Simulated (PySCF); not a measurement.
Bonds: Cu1-C2 1.846 Å, Cu1-C8 1.965 Å, C2-N3 1.164 Å, N3-C4 1.407 Å, C8-F9 1.361 Å, C8-F10 1.361 Å, C8-F11 1.362 Å. C4 carries H5, H6, H7.

Geometry: PBE0-D3(BJ)/def2-SVP; GIAO shifts from PySCF 2.14, gas phase, non-relativistic, averaged over equivalent atoms.

At B3LYP/pcSseg-1 (pcSseg-2 on Cu) (207 basis functions, 29 s wall time on 1 thread of an Arm Neoverse V1, shared host):
```tsv
atoms	δ (ppm)
C8	150.7
C2	146.2
C4	26.1
N3	168.9
H5/H6/H7	3.31
F9/F10/F11	-51.7
```

Scale: TMS for ¹³C (σ = 179.24 ppm), ¹H (σ = 31.38 ppm); ¹⁵N (σ = 263.54 ppm) against NH3; ¹⁹F (σ = 171.94 ppm) against CFCl3 (reference shieldings calculated alike).

What do these become at PBE0/pcSseg-1 (pcSseg-2 on Cu)?

Results:


| atoms | δ at PBE0/pcSseg-1 (pcSseg-2 on Cu) | change |
| --- | --- | --- |
| C8 | 147.4 | -3.3 |
| C2 | 147.4 | +1.2 |
| C4 | 26.3 | +0.2 |
| N3 | 168.2 | -0.7 |
| H5/H6/H7 | 3.31 | +0.00 |
| F9/F10/F11 | -52.3 | -0.6 |

Referencing at the same level of theory: TMS for ¹³C (σ = 184.41 ppm) and ¹H (σ = 31.27 ppm); ¹⁵N (σ = 265.67 ppm) against NH3; ¹⁹F (σ = 177.25 ppm) against CFCl3.

The largest change is at C8 (carbon bonded to Cu, 3 F). Cost: 207 basis functions, 42 s wall time on 1 thread of an Arm Neoverse V1, shared host. The order of the carbon signals is the same at both levels.

Unscaled 19F shifts against computed CFCl3 carry errors that often reach 10 to 50 ppm. Experimental scales use liquid or dissolved standards, which lie at an offset from isolated NH3 (liquid NH3: subtract about 20 ppm). Unscaled 15N shifts of sp2 nitrogen come out 20 to 40 ppm too high even then.
